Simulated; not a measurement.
Coherent X-ray form factor from a spherical all-electron density. Calculated with a radial shooting solver on a logarithmic mesh with Libxc functionals: non-relativistic Kohn-Sham, PBE, spin-polarised, spherical densities, point nucleus.

sin(theta)/lambda (1/angstrom),f0 (electrons)
0.05,58.891
0.1,58.567
0.15,58.033
0.2,57.297
0.25,56.371
0.3,55.270
0.4,52.608
0.5,49.464
0.6,46.006
0.8,38.790
1,32.056
1.25,25.260
1.5,20.499
2,15.342

The species is in the configuration that NIST lists as its ground one. Which atom or ion scatters so?

Answer. The radon ion Rn27+, [Kr] 4d10 4f13. Extrapolating in s^2 from the first two rows gives f0(0) = 59.0, near the electron count 59; among species with that count, the fall with angle is slower the higher Z, and the table is that of Z = 86; from so few rows the species is fixed only to a neighbour or two.

Cost: the calculation behind this needed 0.19 s of wall time on one thread (processor not recorded).
